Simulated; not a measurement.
Cost and result up the ladder for Zr₂C₂ (4 atoms). The state is a singlet with charge 0. Geometry: PBE0-D4/def2-TZVP.

```tsv
atom	x (Å)	y (Å)	z (Å)
Zr1	-0.397	-1.036	-0.880
Zr2	0.397	1.036	0.880
C3	0.918	0.425	-0.915
C4	-0.918	-0.425	0.915
```

The program on 4 threads of Arm Neoverse V1 on a shared host. Times are rough, and most runs start from the orbitals of an earlier one. ωB97M-V/def2-TZVP serves as the yardstick here, not as an exact answer. Binding counts from free atoms at the same level (Zr triplet, C triplet; other spins of the atoms weren't run), without zero-point energy or a counterpoise term.

In the def2 sets Zr takes a core potential; there is no spin–orbit coupling. Correlated methods freeze 2 core orbitals; core or outer-core shells of Zr are correlated, in sets that lack core-valence functions. No other spin state of charge 0 was run. Another isomer (singlet) lies 0.05 eV lower at PBE0-D4/def2-TZVP; other spin states weren't run for this one.

Correlated methods converge slowly with the basis.

```
             level  functions  wall time  binding energy per atom (eV)  difference from ωB97M-V/def2-TZVP (eV)
      HF/def2-TZVP        142     0.65 s                          1.81                                   -2.19
 PBE0-D4/def2-TZVP        142      1.2 s                          4.36                                    0.36
 ωB97M-V/def2-TZVP        142        8 s                          4.00                                    0.00
CCSD(T)/def2-TZVPP        174       62 s                          4.23                                    0.22
```
